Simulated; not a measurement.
All-electron atom: Pr2+ in [Kr] 4d10 4f3 5s2 5p4 5d2 (not the ground configuration). Calculated with a radial shooting solver on a logarithmic mesh with Libxc functionals: Dirac Kohn-Sham, exchange-only PBE, spin-unpolarised, spherical densities, finite nucleus; open shells fill j = l - 1/2 first; Fermi nuclear charge, rms radius 4.8919 fm.

Unscreened Slater integrals over Kohn-Sham orbitals (cm^-1). Large and small components are both included. Empty in this configuration: 4f7/2.

integral          value
F0(5d3/2,5d3/2)   78699
F2(5d3/2,5d3/2)   40988
F0(5d3/2,4f5/2)   98842
F2(5d3/2,4f5/2)   28373
G1(5d3/2,4f5/2)   17047
G3(5d3/2,4f5/2)   12798
F0(5d3/2,5p3/2)   90970
F2(5d3/2,5p3/2)   43981
G1(5d3/2,5p3/2)   51629
G3(5d3/2,5p3/2)   31865
F0(5d3/2,5p1/2)   92160
G1(5d3/2,5p1/2)   48864
F0(5d3/2,4f7/2)   98678
F2(5d3/2,4f7/2)   28610
G3(5d3/2,4f7/2)   13046
G5(5d3/2,4f7/2)  9690.7
F0(4f5/2,4f5/2)  189780
F2(4f5/2,4f5/2)   87096
F4(4f5/2,4f5/2)   54037
F0(4f5/2,5p3/2)  131990
F2(4f5/2,5p3/2)   49378
G2(4f5/2,5p3/2)   29379
G4(4f5/2,5p3/2)   22034
F0(4f5/2,5p1/2)  136880
G2(4f5/2,5p1/2)   32582
F0(4f5/2,4f7/2)  188720
F2(4f5/2,4f7/2)   86554
F4(4f5/2,4f7/2)   53689
G2(4f5/2,4f7/2)   86429
G4(4f5/2,4f7/2)   53616
G6(4f5/2,4f7/2)   38400
F0(5p3/2,5p3/2)  113130
F2(5p3/2,5p3/2)   61075
F0(5p3/2,5p1/2)  115740
G2(5p3/2,5p1/2)   62045
F0(5p3/2,4f7/2)  131630
F2(5p3/2,4f7/2)   49574
G2(5p3/2,4f7/2)   29790
G4(5p3/2,4f7/2)   22292
F0(5p1/2,5p1/2)  118590
F0(5p1/2,4f7/2)  136480
G4(5p1/2,4f7/2)   24490
F0(4f7/2,4f7/2)  187670
F2(4f7/2,4f7/2)   86025
F4(4f7/2,4f7/2)   53352
F6(4f7/2,4f7/2)   38208

The run behind this took 0.08 s of wall time on one thread (processor not recorded).
